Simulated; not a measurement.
System: gold atom, Au, charge 0, multiplicity 2.

Property: electron affinity (to the singlet state of charge -1; a negative value means that the extra electron is unbound and the number depends on the basis; each state is the SCF solution reached for its spin; for the singlet T1 is 0.031), in eV. Cores are frozen in MP2, double hybrids, RPA and coupled cluster. Open shells: UHF or UKS. Spin-orbit coupling is left out. Frozen are the shells of the preceding noble gas and the d and f shells that filled before the atom's block. Elements after Kr use the def2 effective core potentials (scalar-relativistic). Anions need diffuse functions: plain sets have none, and the def2-D sets add few, on some elements no p functions. CBS(X,Y): correlation extrapolated as X^-3; Hartree-Fock from the larger set. The bracket is a focal-point correction in the basis named.

```tsv
level	program	electron affinity (eV)
HF/def2-SVPD	unnamed code	0.40
HF/def2-QZVPPD	unnamed code	0.56
PBE/def2-TZVPD	unnamed code	…
B3LYP/def2-TZVPD	unnamed code	2.08
PBE0/def2-TZVPD	unnamed code	…
BHLYP/def2-TZVPD	unnamed code	1.65
CAM-B3LYP/def2-TZVPD	unnamed code	1.90
wB97X-V/def2-TZVPD	unnamed code	1.66
wB97X/def2-TZVPD	unnamed code	1.86
B2PLYP/def2-TZVPD	unnamed code	1.93
MP2/def2-TZVPPD	unnamed code	2.01
MP2/CBS(def2-TZVPPD,def2-QZVPPD)	unnamed code	…
RI-MP2/def2-TZVPPD	unnamed code	2.01
SCS-MP2/def2-TZVPPD	unnamed code	1.97
SCS-MP2/def2-QZVPPD	unnamed code	2.08
CCSD/def2-TZVPPD	unnamed code	…
CCSD/def2-QZVPPD	unnamed code	1.93
RI-MP2/CBS(def2-TZVPPD,def2-QZVPPD)+[CCSD(T)-MP2]/def2-TZVPPD	unnamed code	2.07
RI-MP2/CBS(def2-TZVPPD,def2-QZVPPD)+[CCSD(T)-MP2]/def2-QZVPPD	unnamed code	2.09
CCSD(T)/CBS(def2-TZVPPD,def2-QZVPPD)	unnamed code	…
```

**Question.** What belongs in the gaps?

**Answer.** 
- PBE/def2-TZVPD, electron affinity (eV): 2.14
- PBE0/def2-TZVPD, electron affinity (eV): 1.87
- MP2/CBS(def2-TZVPPD,def2-QZVPPD), electron affinity (eV): 2.13
- CCSD/def2-TZVPPD, electron affinity (eV): 1.81
- CCSD(T)/CBS(def2-TZVPPD,def2-QZVPPD), electron affinity (eV): 2.11

The program is a code for electronic structure.
